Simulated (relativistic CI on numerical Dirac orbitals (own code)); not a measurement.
## Line list: Electric-dipole lines, Hs42+

These numbers are calculated, not measured: Dirac-Coulomb-Breit CI, separate exchange-only KLI orbitals for each configuration, a model potential for QED, unscaled Slater integrals (own radial code, finite nucleus).

Configuration list (outside the closed core [Kr] 4d10): 4f¹⁴5s²5p⁴, 4f¹⁴5s5p⁵, 4f¹⁴5s²5p³5d, 4f¹⁴5p⁶, 4f¹⁴5s²5p³5f, 4f¹⁴5s5p⁴5d, 4f¹⁴5s²5p³5g, 4f¹⁴5s5p⁴5f, 4f¹⁴5s²5p²5d5f, 4f¹⁴5s5p⁴5g, 4f¹⁴5s²5p³6s, 4f¹³5s²5p⁵, 4f¹⁴5p⁵5d, 4f¹⁴5s5p³5d², 4f¹⁴5s²5p³6p, 4f¹⁴5p⁵5f, 4f¹⁴5s²5p²5f6s, 4f¹⁴5p⁵6s, 4f¹⁴5s5p³5d6s, 4f¹⁴5s²5p³6d, 4f¹⁴5s5p⁴6s, 4f¹³5s²5p⁴5d, 4f¹⁴5s²5p²5d², 4f¹⁴5s²5p5d³, 4f¹⁴5s²5p5d²5f, 4f¹⁴5s5p²5d³, 4f¹⁴5s²5p5d²5g, 4f¹⁴5s5p²5d²5f, 4f¹⁴5p⁴5d², 4f¹⁴5p³5d³, 4f¹⁴5p³5d²5f, 4f¹⁴5p³5d²5g, 4f¹⁴5s²5p²6s², 4f¹⁴5s²5p5d6s², 4f¹⁴5s²5p5f6s², 4f¹⁴5s5p²5d6s², 4f¹⁴5s²5p5g6s², 4f¹⁴5s5p²5f6s². Double excitations out of closed p, d and f shells are left out; levels of such configurations are missing from the list, as are those of other unlisted configurations, and high levels can miss mixing partners. These lack a partner that the ground configuration has and come out too high: 4f¹³5s²5p⁴5d, 4f¹⁴5s5p⁴5g, 4f¹⁴5s²5p³6s, 4f¹⁴5s²5p³6p, 4f¹⁴5s²5p³6d.

```csv
λ vac (Å),Lower,Upper,A (s⁻¹),E lower (eV),E upper (eV)
25.603,4f¹⁴5s²5p⁴ ³P2 [1],4f¹⁴5s²5p³6s ¹P°1 [66],5.56e+12,0.000,484.247
32.668,4f¹⁴5s²5p³5d ³F°3 [6],4f¹⁴5s²5p³6p ³D2 [92],6.16e+12,157.343,536.872
32.677,4f¹⁴5s²5p³5d ³D°2 [3],4f¹⁴5s²5p²5d² ³D1 [87],5.42e+12,153.933,533.361
32.935,4f¹⁴5s²5p³5d ³F°3 [6],4f¹⁴5s²5p²5d² ³F3 [89],8.80e+12,157.343,533.797
32.937,4f¹⁴5s²5p²5d² ¹G4 [20],4f¹⁴5s²5p5d³ ¹F°3 [346],5.59e+12,354.543,730.973
32.966,4f¹⁴5s²5p³5d ³F°4 [7],4f¹⁴5s²5p²5d² ³D3 [120],6.34e+12,189.926,566.024
32.983,4f¹⁴5s²5p³5d ³D°3 [9],4f¹⁴5s²5p²5d² ³P2 [133],5.47e+12,203.134,579.035
33.071,4f¹⁴5s²5p²5d² ¹G4 [20],4f¹⁴5s²5p5d³ ¹G°4 [342],7.45e+12,354.543,729.446
33.198,4f¹⁴5s²5p³5d ³D°2 [8],4f¹⁴5s²5p²5d² ¹F3 [122],5.79e+12,194.019,567.482
33.204,4f¹⁴5s²5p³5d ³D°2 [8],4f¹⁴5s²5p²5d² ¹D2 [121],5.05e+12,194.019,567.420
33.207,4f¹⁴5s²5p³5d ³F°4 [7],4f¹⁴5s²5p²5d² ³F4 [117],6.76e+12,189.926,563.291
33.215,4f¹⁴5s²5p³5d ³F°4 [7],4f¹⁴5s²5p²5d² ³G5 [115],5.85e+12,189.926,563.208
33.228,4f¹⁴5s²5p⁴ ³P2 [1],4f¹⁴5s²5p³5d ³P°1 [29],7.25e+12,0.000,373.131
33.314,4f¹⁴5s²5p⁴ ³P2 [1],4f¹⁴5s²5p³5d ³P°2 [28],6.34e+12,0.000,372.174
33.319,4f¹⁴5s²5p³5d ³D°3 [9],4f¹⁴5s²5p²5d² ³F3 [128],6.25e+12,203.134,575.241
33.333,4f¹⁴5s²5p⁴ ¹S0 [2],4f¹⁴5s²5p³5d ³D°1 [30],6.36e+12,7.748,379.703
33.342,4f¹⁴5s²5p³5d ³D°1 [11],4f¹⁴5s²5p²5d² ¹D2 [131],5.31e+12,206.065,577.926
33.387,4f¹⁴5s²5p⁴ ³P2 [1],4f¹⁴5s²5p³5d ³D°3 [27],5.86e+12,0.000,371.358
33.545,4f¹⁴5s²5p³5d ³D°3 [9],4f¹⁴5s²5p²5d² ³F4 [126],5.40e+12,203.134,572.734
33.673,4f¹⁴5s²5p⁴ ¹D2 [12],4f¹⁴5s²5p³5d ¹F°3 [129],4.49e+12,207.413,575.612
33.825,4f¹⁴5s²5p³5d ³D°3 [27],4f¹⁴5s²5p²5d² ³G4 [362],4.98e+12,371.358,737.906
34.239,4f¹⁴5s²5p³5d ³D°2 [3],4f¹⁴5s²5p²5d² ³G3 [78],1.90e+12,153.933,516.045
34.338,4f¹⁴5s²5p³5d ³F°3 [6],4f¹⁴5s²5p²5d² ³H4 [81],1.79e+12,157.343,518.414
38.232,4f¹⁴5s²5p³5d ³D°2 [3],4f¹⁴5s5p⁴5d ³G3 [62],1.59e+12,153.933,478.225
38.614,4f¹⁴5s²5p³5d ³F°4 [7],4f¹⁴5s5p⁴5d ³F4 [73],1.85e+12,189.926,511.009
38.639,4f¹⁴5s²5p³5d ³F°3 [6],4f¹⁴5s5p⁴5d ³G3 [62],2.45e+12,157.343,478.225
38.658,4f¹⁴5s²5p²5d² ³F2 [14],4f¹⁴5s5p³5d² ³G°3 [215],4.22e+12,311.913,632.633
39.154,4f¹⁴5s²5p²5d² ¹G4 [20],4f¹⁴5s5p³5d² ³G°5 [249],3.16e+12,354.543,671.198
39.963,4f¹⁴5s²5p⁴ ³P2 [1],4f¹⁴5s5p⁵ ³P°2 [13],1.55e+12,0.000,310.250
51.484,4f¹⁴5s²5p³5d ³G°4 [25],4f¹⁴5s²5p³5f ³H5 [171],1.93e+12,360.279,601.101
52.398,4f¹⁴5s²5p²5d² ³F2 [14],4f¹⁴5s²5p²5d5f ³G°3 [99],1.84e+12,311.913,548.534
52.713,4f¹⁴5s²5p³5d ³F°3 [6],4f¹⁴5s²5p³5f ³G4 [37],1.51e+12,157.343,392.551
53.208,4f¹⁴5s²5p³5d ³D°2 [3],4f¹⁴5s²5p³5f ³F3 [31],1.07e+12,153.933,386.952
57.203,4f¹⁴5s²5p³5d ⁵D°4 [33],4f¹⁴5s²5p³5f ⁵F5 [179],1.69e+12,389.000,605.745
57.976,4f¹⁴5s²5p³5d ³G°5 [39],4f¹⁴5s²5p³5f ³H6 [188],1.61e+12,394.779,608.632
59.060,4f¹⁴5s²5p³5d ¹F°3 [52],4f¹⁴5s²5p³5f ¹G4 [207],2.61e+12,413.173,623.102
59.268,4f¹⁴5s²5p³5d ³F°4 [7],4f¹⁴5s²5p³5f ³G5 [43],9.39e+11,189.926,399.117
59.629,4f¹⁴5s5p⁵ ³P°2 [13],4f¹⁴5s5p⁴5d ³D3 [80],1.47e+12,310.250,518.177
59.674,4f¹⁴5s²5p³5d ³D°3 [9],4f¹⁴5s²5p³5f ³F4 [51],1.83e+12,203.134,410.904
60.257,4f¹⁴5s²5p⁴ ¹D2 [12],4f¹⁴5s²5p³5d ¹F°3 [52],1.68e+12,207.413,413.173
60.548,4f¹⁴5s²5p³5f ³G4 [37],4f¹⁴5s²5p²5d5f ³G°5 [162],1.53e+12,392.551,597.322
61.036,4f¹⁴5s²5p⁴ ³P2 [1],4f¹⁴5s²5p³5d ³D°3 [9],1.32e+12,0.000,203.134
61.232,4f¹⁴5s²5p³5d ³D°2 [8],4f¹⁴5s²5p²5d² ³P2 [41],1.08e+12,194.019,396.501
61.585,4f¹⁴5s²5p³5f ³F4 [51],4f¹⁴5s²5p²5d5f ¹H°5 [192],2.23e+12,410.904,612.226
63.229,4f¹⁴5s²5p³5f ³G5 [43],4f¹⁴5s²5p²5d5f ³H°6 [159],1.47e+12,399.117,595.203
```

Terms are leading LS components. Brackets give the number of a level in order of energy, since labels repeat. The list gives strong lines, with weight on those to low levels, without lines whose two gauges differ by over a factor of 2.5, among the lowest 400 of 9325 levels, so that lines to higher ones, which can be the strongest, are missing. Levels whose partners in the same complex of configurations lie outside the list can be far off, and so can their lines. Rates are taken at the computed energies, electric ones in the length gauge.

At this charge energies of transitions that change n are usually good to better than 1 %, and those within a shell (Δn = 0) to a few per cent.

Task: From the table, what is the radiative lifetime of 4f¹⁴5s5p⁴5d ³G3?

Result: The listed rates from this level add up to about 4.04e+12 s⁻¹, 98 % of its decay; with all channels τ = 2.42e-13 s.

LS names give the leading component of a level, which can be under half, so a name can repeat, a term be missing and a line seem to break the LS rules.

Cost: the calculation behind this took 22 s on one thread of Intel Xeon Platinum 8375C (Ice Lake). The host was shared with other jobs, which can slow a run.
